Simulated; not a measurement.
Someone proposes this structure and relaxes it. [ZrI3]+ (intended: SMILES [I][Zr+]([I])[I]), every atom displaced at random, sigma 0.10 A.

```xyz
4

Zr    -0.4170     0.4621     0.8117
I     -1.9240    -1.5689    -0.4620
I      0.2439     2.0279    -1.4752
I      2.0972    -0.9211     1.1255
```
Charge +1, spin multiplicity 1.

Q: Does this structure survive relaxation with PBE0/def2-TZVP with def2 ECPs, restricted, and what comes out?

A: After 6 energy evaluations the energy has fallen by 112.9 kJ/mol and the intended bonds are there. The end point (C3v): minimum.

Final geometry:
```xyz
4

Zr    -0.2568     0.3013     0.5240
I     -1.9283    -1.5014    -0.3562
I      0.1967     2.0531    -1.3585
I      1.9885    -0.8530     1.1908
```

Bonds are judged by distance (1.2 times the sum of covalent radii, 1.32 for bridging hydrogen, 1.5 where pieces are held stiffly; atoms across a flat four-ring of two O, N, S or halogen bridges, and doubly bridged s-block atoms, are not joined).

The first relaxation and Hessian took very roughly 4 core-minutes.
